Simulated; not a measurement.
C₅H₆N₂, SMILES `Nc1cccnc1`, relaxed with RKS PBE0-D4/def2-TZVP in the Gaussian-basis code of the program from a PBE-D4/def2-SVP geometry. The force threshold is 0.005 eV/Å; the program also tests the step.

Total charge 0; spin multiplicity 1.

Start:

```xyz
13

N    -0.543   -2.110   -0.200
C    -0.217   -0.768   -0.143
C     0.188   -0.143    1.059
C     0.452    1.231    1.056
C     0.310    1.954   -0.140
N    -0.068    1.375   -1.292
C    -0.320    0.065   -1.291
H    -0.180   -2.715    0.536
H    -0.561   -2.545   -1.122
H     0.290   -0.735    1.982
H     0.768    1.738    1.981
H     0.512    3.039   -0.171
H    -0.630   -0.385   -2.255
```

```tsv
step	energy (eV)	largest force (eV/Å)	largest move (Å)
1	-8256.0646	0.689	0.000
2	-8256.1419	0.290	0.032
3	-8256.1481	0.069	0.013
4	-8256.1488	0.029	0.017
5	-8256.1488	0.019	0.007
6	-8256.1488	0.004	0.003
```

End:

```xyz
13

N    -0.561   -2.092   -0.191
C    -0.221   -0.753   -0.138
C     0.177   -0.140    1.047
C     0.447    1.216    1.043
C     0.313    1.929   -0.138
N    -0.065    1.358   -1.277
C    -0.322    0.061   -1.271
H    -0.144   -2.679    0.512
H    -0.538   -2.509   -1.107
H     0.269   -0.722    1.959
H     0.759    1.717    1.952
H     0.518    2.994   -0.173
H    -0.631   -0.378   -2.218
```

It took 16 s on 2 threads of an AMD EPYC 7R13 on a shared host and a share of an NVIDIA H100 80 GB, with 0.87 GiB of host memory at the peak.
